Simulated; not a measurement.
CH₅AlN₂ (`N=[CH][AlH][NH2]`): the same geometry under several functionals.

```yaml
crystal:
  periodic: [false, false, false]
  atoms:
    - {symbol: N, position_ang: [0.065900, 1.751160, -1.502672]}
    - {symbol: C, position_ang: [-0.423291, 1.056278, -0.549672]}
    - {symbol: Al, position_ang: [0.642699, -0.526166, -0.041894]}
    - {symbol: N, position_ang: [0.029084, -1.553544, 1.260355]}
    - {symbol: H, position_ang: [-0.519262, 2.560307, -1.733335]}
    - {symbol: H, position_ang: [-1.374257, 1.353008, -0.073579]}
    - {symbol: H, position_ang: [2.002899, -0.901406, -0.747336]}
    - {symbol: H, position_ang: [0.489825, -2.383360, 1.598240]}
    - {symbol: H, position_ang: [-0.824897, -1.402577, 1.772691]}
basis:
  gaussian: {orbitals: def2-TZVPP}
hamiltonian: {xc: {name: B3LYP}, dispersion: d4}
output: {forces: true, orbitals: {seedname: orbitals}}
```

```sh
$ dft run in.yaml --threads 2 --pin off --events-out ev --progress --plain --max-ram 4352MiB
```

It prints (some lines left out):

```
Functional definition: B3LYP
1078 factors; their error is unknown
mean field evaluation 1: about -10684.2221 eV, gradient 8.4e1 eV
mean field evaluation 2: about -10656.0777 eV, gradient 1.3e2 eV
mean field evaluation 4: about -10697.9119 eV, gradient 1.1e1 eV
mean field evaluation 8: about -10698.2007 eV, gradient 1.4e-1 eV
mean field evaluation 16: about -10698.2098 eV, gradient 1.1e-4 eV
mean field -10698.20976121 eV, -393.1519572176 hartree, gradient 3.6e-5 eV, S^2 0.000000; 0 other end points of the search recorded, 0 dependent functions left out
reference -10698.21003041 eV, -393.1519671104 hartree; 19, 19 occupied and 186, 186 virtual orbitals, 1078 factors
Total energy: -10698.43865843 eV, -393.1603690353 hartree
Atom 0 at     0.065900     1.751160    -1.502672 Å, force     0.005413     0.144161    -0.124331 eV/Å
Atom 1 at    -0.423291     1.056278    -0.549672 Å, force    -0.069622    -0.122127     0.155074 eV/Å
Atom 2 at     0.642699    -0.526166    -0.041894 Å, force     0.113072    -0.000960    -0.083146 eV/Å
Atom 3 at     0.029084    -1.553544     1.260355 Å, force     0.001261    -0.008426     0.005999 eV/Å
Atom 4 at    -0.519262     2.560307    -1.733335 Å, force     0.021999     0.013457    -0.027773 eV/Å
Atom 5 at    -1.374257     1.353008    -0.073579 Å, force     0.045731    -0.012828    -0.024543 eV/Å
Atom 6 at     2.002899    -0.901406    -0.747336 Å, force    -0.091526     0.024908     0.047449 eV/Å
Atom 7 at     0.489825    -2.383360     1.598240 Å, force    -0.016800    -0.018080     0.027654 eV/Å
Atom 8 at    -0.824897    -1.402577     1.772691 Å, force    -0.009529    -0.020105     0.023616 eV/Å
Dipole moment:    -0.404309    -0.094662     0.383265 e Å
```

Run time 3.3 s (2 threads of an Arm Neoverse V2 on a shared host); peak host memory 0.41 GiB.

The same input with `hamiltonian: {xc: lda}` and no forces (abridged; 1.1 s):

```
Functional definition: SPW92
mean field evaluation 16: about -10633.7832 eV, gradient 2.5e-4 eV
mean field -10633.78321224 eV, -390.7843252127 hartree, gradient 4.5e-5 eV, S^2 0.000000
Total energy: -10633.78325350 eV, -390.7843267291 hartree
```

The same input with `hamiltonian: {xc: {name: wB97X-V}}` and no forces (abridged; 7 s):

```
Functional definition: wB97X-V
mean field evaluation 16: about -10694.9449 eV, gradient 2.6e-5 eV
mean field -10694.94488941 eV, -393.0319753919 hartree, gradient 2.6e-5 eV, S^2 0.000000
Total energy: -10694.94488726 eV, -393.0319753129 hartree
```

Changing it to `hamiltonian: {xc: {name: revPBE}, dispersion: d4}` and no forces (abridged; 1.6 s):

```
Functional definition: revPBE
mean field evaluation 16: about -10694.7105 eV, gradient 7.7e-5 eV
mean field -10694.71051325 eV, -393.0233622266 hartree, gradient 7.7e-5 eV, S^2 0.000000
Total energy: -10695.14074410 eV, -393.0391729190 hartree
```

With the line `hamiltonian: {xc: {name: B2PLYP}}` and no forces (abridged; 4.1 s):

```
Functional definition: B2PLYP
mean field evaluation 16: about -10685.0753 eV, gradient 9.4e-5 eV
mean field -10685.07532673 eV, -392.6692756533 hartree, gradient 2.4e-6 eV, S^2 0.000000
8 core orbitals not correlated: weight in the atoms' cores, before any rotation towards them, 1.000 or more for the frozen orbitals, at most 0.000 for the correlated occupied ones
second order -21.72583923 eV of doubles, -0.00000000 eV of singles
Total energy: -10690.94147241 eV, -392.8848525308 hartree
```

The same input with `hamiltonian: {xc: hse06, dispersion: d4}` and no forces (abridged; 2.5 s):

```
Functional definition: HSE06
mean field evaluation 16: about -10688.9472 eV, gradient 4.0e-5 eV
mean field -10688.94717732 eV, -392.8115635379 hartree, gradient 4.0e-5 eV, S^2 0.000000
Total energy: -10689.05896659 eV, -392.8156717176 hartree
```

B3LYP takes the VWN-RPA correlation (the form of Gaussian; ORCA's B3LYP/G).

HSE06 is the plane-wave form, built on full-range PBE exchange.
